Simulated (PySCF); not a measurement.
Trends in electronic spectra. Method: PySCF 2.14.0, density-fitted response routines, TDDFT PBE0/def2-SVPD, vertical, gas phase, core orbitals frozen in the response. Geometries: PBE0-D3(BJ)/def2-SVP; one conformer of each isolated species. Triplets are in the Tamm–Dancoff approximation.

Task: Rank by computed LUMO energy, highest first.
A. `C#C/C=C\C`
B. `C[Si](C)(C)O[SiH3]`
C. `Cc1ccc(F)pc1`
D. `C=CC1C=C1`
E. `CC=C1C=C1`
F. `CC1=C(F)C=CP=C1`
G. `C=C1C=C1C`
H. `C=CC1=CC1`

Result: B (0.17 eV), G (-0.21 eV), D (-0.41 eV), E (-0.55 eV), A (-0.78 eV), H (-1.15 eV), F (-1.42 eV), C (-1.65 eV).

```
            SMILES  LUMO (eV)  gap (eV)  first f ≥ 0.01 (nm)  HOMO (eV)  S1 (eV)  α (au)    S1 mainly
C[Si](C)(C)O[SiH3]       0.17      8.27                  176      -8.10     7.05    92.2    H→L (92%)
         C=C1C=C1C      -0.21      5.55                  280      -5.76     4.43    60.6    H→L (99%)
         C=CC1C=C1      -0.41      6.49                  233      -6.90     5.32    59.6    H→L (88%)
         CC=C1C=C1      -0.55      5.11                  314      -5.67     3.94    59.8    H→L (99%)
         C#C/C=C\C      -0.78      6.07                  223      -6.85     5.41    62.9  H-1→L (97%)
         C=CC1=CC1      -1.15      5.47                  243      -6.61     5.09    62.8    H→L (95%)
        Cc1cpccc1F      -1.42      5.54                  262      -6.96     4.73    94.8  H→L+1 (63%)
      Cc1ccc(F)pc1      -1.65      5.39                  272      -7.03     4.55    95.0    H→L (55%)
```

H and L stand for HOMO and LUMO.

Time and hardware: 8 timed runs behind this (TDDFT PBE0/def2-SVPD; inputs of 11 to 18 atoms) took 16 s to 4.2 min of wall time each (median 58 s), on one thread of Arm Neoverse V1 or Intel Xeon Platinum 8559C (where recorded). Some hosts were shared, so the times are rough.
